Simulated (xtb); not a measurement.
H6GeSi, charge -1, doublet, at the geometry of the source list (a state made from the parent by changing its charge; the spin is typed, not shown lowest); GFN2-xTB run with xtb.

Starting point, a job that works:

Here is a job for xtb.
```
$ xtb mol.xyz --gfn 2 --chrg -1 --uhf 1 --json

# file mol.xyz
8

Si    -1.21110000     0.12330000     0.02170000
Ge     1.10560000    -0.10820000    -0.02010000
H     -1.78150000    -0.70980000     1.08100000
H     -1.58220000     1.51630000     0.26670000
H     -1.77570000    -0.29520000    -1.26210000
H      1.61100000    -1.42550000    -0.54140000
H      1.84580000     0.89320000    -0.85840000
H      1.78820000     0.00600000     1.31260000
```

It converges to -6.78589 Eh.

Edit:
```diff
-$ xtb mol.xyz --gfn 2 --chrg -1 --uhf 1 --json
+$ xtb mol.xyz --gfn 2 --chrg -1 --uhf 1 --alpb tolluene --json
```

### Question
What does the program do after this edit?

### Answer
The solvent name is misspelt. The program stops before any SCF cycle: `-1- solv_model_loadInternalParam: solvent: 'tolluene' is not parametrized`.

Edit:
```diff
-H     -1.58220000     1.51630000     0.26670000
+H    -1,58220000    1.51630000    0.26670000
```

### Question
Predict the outcome of the edited job.

### Answer
A coordinate of atom 4 has a decimal comma. The run ends without an error, but with the wrong result: -6.78225 Eh against -6.78589 Eh for the correct input (2.28 kcal/mol). Signs: gap 0.41 eV in place of 0.01 eV; gradient norm 0.084 Eh/bohr in place of 0.094 Eh/bohr.

Edit:
```diff
-H     -1.58220000     1.51630000     0.26670000
+Hh    -1.58220000    1.51630000    0.26670000
```

### Question
Predict the outcome of the edited job.

### Answer
The element symbol of atom 4 was typed as Hh. The program stops before any SCF cycle: `-1- Error: Cannot map symbol to atomic number`.

Edit:
```diff
-$ xtb mol.xyz --gfn 2 --chrg -1 --uhf 1 --json
+$ xtb mol.xyz --gfn 2 --chrg -1 --uhf 2 --json
```

### Question
Predict the outcome of the edited job.

### Answer
--uhf was given the multiplicity, not the number of unpaired electrons. The program accepts it and gives the same energy as the correct input, -6.78589 Eh, so here the slip does no harm.
